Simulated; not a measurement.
PBE against PBE0 for hexafluorodisilane (SMILES F[Si](F)(F)[Si](F)(F)F), multiplicity 1. Each level is taken at its own relaxed geometries (where no basis is named, def2-TZVP; DFT functionals carry a dispersion term only where D3 is named).

The structure compared is the lowest at PBE0 among those that both levels reach and that pass the checks made (modes over 15 cm⁻¹, clear bonding, no singlet with degenerate open orbitals and, where defined, T1 under 0.022 for singlets or 0.03 for open shells and <S²> within 0.1 of the pure value). Its geometry at PBE0:

```xyz
8

F      1.8365    -0.2920    -1.2942
Si     1.1609    -0.0363     0.1046
F      1.7095     1.3240     0.6764
F      1.5943    -1.1922     1.0816
Si    -1.1608     0.0362    -0.1047
F     -1.5942     1.1918    -1.0820
F     -1.7093    -1.3248    -0.6751
F     -1.8369     0.2932     1.2936
```
Charge 0, spin multiplicity 1.

```json
[
 {"quantity": "mean F–Si bond (Å)", "PBE": "1.594", "PBE0": "1.574", "PBE − PBE0": "+0.019"},
 {"quantity": "mean Si–Si bond (Å)", "PBE": "2.342", "PBE0": "2.332", "PBE − PBE0": "+0.010"},
 {"quantity": "highest mode (cm⁻¹)", "PBE": "946", "PBE0": "994", "PBE − PBE0": "-48"},
 {"quantity": "harmonic zero-point energy (kcal/mol)", "PBE": "11.84", "PBE0": "12.44", "PBE − PBE0": "-0.60"}
]
```

The ab initio and DFT runs are restricted. Only some starts were tried; other isomers or loose complexes may lie lower. Modes are matched by rank, not by symmetry. 

PBE0 is itself an approximate functional, so these are differences between two approximations. Differences are taken before rounding.
Bonds are judged by distance (1.2 times the sum of covalent radii, 1.32 for bridging hydrogen, 1.5 where pieces are held stiffly; atoms across a flat four-ring of two O, N, S or halogen bridges, and doubly bridged s-block atoms, are not joined).
